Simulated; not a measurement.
Program: an electronic-structure code. Geometries: PBE0-D4/def2-TZVP. ΔE: electronic, gas phase. CCSD(T)/CBS adds triple-zeta CCSD(T) − MP2 to the extrapolated MP2 energy (def2 sets, frozen cores). DFT in def2-TZVPP. B3LYP here is the variant with VWN-RPA as its local correlation; programs differ in this. def2 core potentials past Kr. For Sn outer-core shells are correlated without core-valence functions, which leaves a few kJ/mol of doubt a bond. Each species was taken in one conformer, which may not be the lowest.

Consider the formal exchange of groups at the Si–C bond: `C[SiH2]CF` + `O=C[O][SnH3]` → `FC[SiH2][SnH3]` + `COC=O`.

`C[SiH2]CF`:

Cartesian coordinates in Å:
```
C -0.476 -0.814 -1.270
Si 0.754 -0.076 -0.076
C -0.139 0.908 1.275
F -1.054 0.091 1.939
H 0.027 -1.422 -2.026
H -1.041 -0.033 -1.783
H -1.184 -1.451 -0.735
H 1.570 -1.141 0.567
H 1.673 0.877 -0.761
H -0.691 1.756 0.853
H 0.561 1.306 2.017
```

`O=C[O][SnH3]`:

Cartesian coordinates in Å:
```
O 1.444 -0.652 0.709
C 1.025 0.426 1.075
O -0.047 0.984 0.596
Sn -0.814 -0.290 -0.823
H 1.525 1.026 1.851
H -1.280 -1.734 -0.067
H 0.302 -0.433 -2.091
H -2.154 0.674 -1.251
```

`FC[SiH2][SnH3]`:

```xyz
11

F     0.390    2.118   -0.682
C    -0.721    1.648    0.011
Si   -0.921   -0.223   -0.261
Sn    1.306   -1.400    0.205
H    -1.599    2.201   -0.339
H    -0.582    1.874    1.074
H    -1.370   -0.484   -1.655
H    -1.980   -0.697    0.673
H     1.936   -0.883    1.706
H     2.452   -1.061   -1.010
H     1.088   -3.093    0.278
```

`COC=O`:

Z-matrix (Å, degrees):
```
C
O 1 1.427
H 1 1.091 2 110.5
H 1 1.087 2 105.9 3 119.7
H 1 1.091 2 110.5 3 -120.5
C 2 1.330 1 115.2 3 60.3
O 6 1.196 2 125.8 1 0.0
H 6 1.100 2 109.2 1 180.0
```

(1) Is it downhill or uphill in electronic energy at CCSD(T)/CBS, and by how much? (Best estimate.)

(2) What do these levels give: ωB97X-V, PBE, r2SCAN, PBE0, B3LYP, HF/def2-TZVPP, SCS-MP2/def2-TZVPP, CCSD/def2-TZVPP, CCSD(T)/def2-TZVPP, MP2/def2-QZVPP, SCS-MP2/def2-QZVPP, HF/CBS(def2)? (An estimate is asked.)

Largest T1 diagnostic among the species: 0.017.

## Answers

(1) Computed: Uphill: ΔE = +25.4 kcal/mol.

(2) Computed: ωB97X-V 24.3, PBE 21.8, r2SCAN 24.8, PBE0 21.9, B3LYP 23.3, HF/def2-TZVPP 24.1, SCS-MP2/def2-TZVPP 25.7, CCSD/def2-TZVPP 24.0, CCSD(T)/def2-TZVPP 24.4, MP2/def2-QZVPP 26.8, SCS-MP2/def2-QZVPP 26.5, HF/CBS(def2) 24.7 kcal/mol.

Wall-clock times of runs on species here (8 to 11 atoms): PBE0-D4/def2-TZVPP single point (4 runs), 1.7 to 3.9 s each on 2 to 4 threads; wB97X-V/def2-TZVPP single point (4 runs), 4.5 to 12 s each on 2 to 4 threads; MP2/def2-QZVPP single point (4 runs), 12 to 37 s each on 2 to 4 threads; PBE0-D4/def2-TZVP relaxation (4 runs), 13 to 49 s each on 2 to 4 threads; PBE0-D4/def2-TZVP vibrational analysis (3 runs), 68 s to 3.1 min each on 2 threads; CCSD(T)/def2-TZVPP single point (4 runs), 41 s to 8.8 min each on 2 to 4 threads. They ran on Arm Neoverse V1 or Arm Neoverse V2 (where recorded). Some hosts were shared with other jobs. The program was a development build.
